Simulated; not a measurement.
Species: Th17+. Configuration: [Xe] 4f14 5d5. All-electron calculation, non-relativistic Kohn-Sham, LDA (Slater exchange, Perdew-Wang correlation), spin-unpolarised, spherical densities, point nucleus; relativity is left out, which matters for an element this heavy. Program: a radial shooting solver on a logarithmic mesh with Libxc functionals.

Normalised radial functions P(r) = r R(r), r in bohr:

```
   r/bohr * 5p, o 5d (the largest magnitude, 1.23, reaches the edge; | marks zero, & curves that meet)
0.0006368                             &
0.0009499                             &
 0.001429                             &
 0.002131                             &
 0.003179                             &
 0.004781                             o*
 0.007132                             o *
  0.01064                             o  *
    0.016                             |o   *
  0.02387                             | o     *
   0.0359                             |   o    *
  0.05355                             |    *  o
  0.07989                        *    |          o
   0.1201                 *           |        o
   0.1792                         o * |
   0.2695             o               |                *
   0.4021                       o     |      *
   0.5998     *                       |                   o
    0.902   *                         |                          o
    1.346                     *       |          o
    2.007                            *|o
```

5p: eigenvalue -469.65 eV, 3 radial nodes at r = 0.0675, 0.188, 0.439 bohr, <r> = 0.781 bohr, 90 % of the charge inside 1.10 bohr. 5d: eigenvalue -383.24 eV, 2 radial nodes at r = 0.163, 0.441 bohr, <r> = 0.841 bohr, 90 % of the charge inside 1.20 bohr.

Run time: the run behind this took 0.12 s of wall time on one thread (processor not recorded).
